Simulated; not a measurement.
Isolated molecules relaxed with PBE0-D4/def2-TZVP; ΔE leaves out vibrations. CBS: MP2 limit from def2 TZ/QZ plus the TZ coupled-cluster correction, frozen cores. This one scheme is used for every species. Functionals use def2-TZVPP. Each species was taken in one conformer, which may not be the lowest.

Consider the ligand exchange at a B–N bond: `C=NB(F)F` + `CC(=O)O` → `CC(=O)OB(F)F` + `C=N`.

```csv
level,ΔE (kcal/mol)
r2SCAN-D4,-4.4
PBE-QIDH,-5.0
LC-ωPBE,-3.8
RPA@PBE/def2-TZVPP,-7.3
```

**Question.** What does CCSD(T)/CBS give? (Best estimate.)

**Answer.** The calculation gave: -6.2 kcal/mol. The listed levels differ from it by 1.8, 1.2, 2.4, -1.1 kcal/mol.

Largest T1 diagnostic among the species: 0.015.

At CCSD(T), def2-SVP lies −1.2 kcal/mol from the extrapolated value and def2-TZVPP −0.6 kcal/mol. From PBE to PBE0 (25 % exact exchange), in def2-TZVPP and without D4, ΔE moves by −1.2 kcal/mol. Leaving LDA and LC-ωPBE aside and taking each functional with its dispersion term where it has one, the values, not all of them listed here, spread over 3.1 kcal/mol, from BHLYP-D4 to PBE-D4.

CCSD(T)/CBS has its own doubt, a few kJ/mol and more with outer-core shells, so smaller differences from it don't rank the levels.

Wall times of runs on species here (5 to 10 atoms): PBE-D4/def2-TZVPP single point (4 runs), 1.1 to 1.9 s each; PBE0-D4/def2-TZVP vibrational analysis (4 runs), 11 to 91 s each. They ran on 2 to 4 threads of Arm Neoverse V2 or Intel Xeon 6975P-C (where recorded). Some hosts were shared with other jobs. The program was a development build.
